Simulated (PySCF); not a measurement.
MSr cations for M along the halogens

CCSD(T) with double-zeta basis sets in PySCF, for the lowest determinant that a PBE0 search found; no spin–orbit coupling. De refers to high-spin ground-configuration atoms (the charge goes to the atom of lower measured ionisation energy or higher electron affinity, which is not always the lowest computed limit).

```tsv
M	basis	reference, frozen orbitals	charged atom	state (unpaired electrons)	Re (Å)	ωe (cm⁻¹)	De (eV)
F	def2-SVP	RHF, 1	Sr+	singlet (closed shell)	2.057	592	5.03
Br	def2-SVP	RHF, 9	Sr+	singlet (closed shell)	2.682	261	3.38
At	def2-SVP	RHF, 4	Sr+	singlet (closed shell)	2.990	183	n/a
```

(1) The row for M = Cl is missing. Estimate Re, ωe and De as the mean of the rows for F and Br, and compare with the calculation.

Correlated steps freeze the inner cores (1 to 9 orbitals); shallow outer-core shells are correlated. Correlated levels converge slowly with the basis: in double zeta they bind strong bonds too weakly, by up to about 1 eV, and carry superposition errors of some tenths. These are scalar-relativistic numbers at best; spin–orbit coupling would shift them, the dissociation energy most. For an ion De counts to the pair picked by the measured ionisation energies or electron affinities, which need not be the lowest pair at this level. Where the molecule has an RHF reference, its open-shell atoms are computed with UHF.

## Answers

(1) The means are 2.369 Å, 426 cm⁻¹ and 4.21 eV. RHF-CCSD(T) in def2-SVP gives SrCl⁺ as a singlet (closed shell) with Re = 2.529 Å, ωe = 366 cm⁻¹, De = 3.77 eV, so the estimate is off by -15.9 pm, +16 % and +0.44 eV.
